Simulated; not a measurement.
Values are calculated unless marked as measured or tabulated.
Species: the fermium ion Fm57+. Configuration: [Kr] 4d7 (the NIST ground configuration). Code: a radial shooting solver on a logarithmic mesh with Libxc functionals. Model: scalar-relativistic Kohn-Sham, BLYP, spin-unpolarised, spherical densities, finite nucleus; Fermi nuclear charge, rms radius 5.89 fm (estimated from 0.836 A^(1/3) + 0.57 fm).

Radial electron density D(r) = 4 pi r^2 rho(r):

r (bohr)  D(r) (e/bohr)
0.001021          35.51
0.001151          40.80
0.001298          46.71
0.001463          53.26
0.00165           60.45
0.001845          67.73
0.002081          76.08
0.002346          84.93
0.002645          94.15
0.002982          103.5
0.003362          112.9
0.003791          121.9
0.00424           129.6
0.004781          136.9
0.00539           142.8
0.006078          146.8
0.006853          148.7
0.007726          148.5
0.008711          146.2
0.009744          142.5
0.01099           137.7
0.01239           133.0
0.01397           129.8
0.01575           129.4
0.01775           133.0
0.02002           141.2
0.02239           152.7
0.02525           167.7
0.02846           183.0
0.03209           195.1
0.03618           201.0
0.0408            198.8
0.046             189.1
0.05145           176.0
0.05801           163.1
0.06541           156.6
0.07375           159.7
0.08315           170.7
0.09375           182.7
0.1057            186.2
0.1182            175.9
0.1333            150.5
0.1503            118.2
0.1695            91.10
0.1911            77.77
0.2154            77.66
0.2429            81.81
0.2717            80.20
0.3063            68.06
0.3454            48.27
0.3894            28.10
0.4391            13.22
0.495             4.946
0.5582            1.441
0.6243           0.3567
0.7039          0.06027
0.7936         0.007399
0.8948        0.0006157

D(r) has 4 maxima, at r = 0.00719, 0.0374, 0.103, 0.253 bohr, and minima at 0.0150, 0.0670, 0.202 bohr, inside which lie 1.81, 10.81, 29.18 electrons.

Cost: the run behind this needed 0.14 s on one thread (processor not recorded).
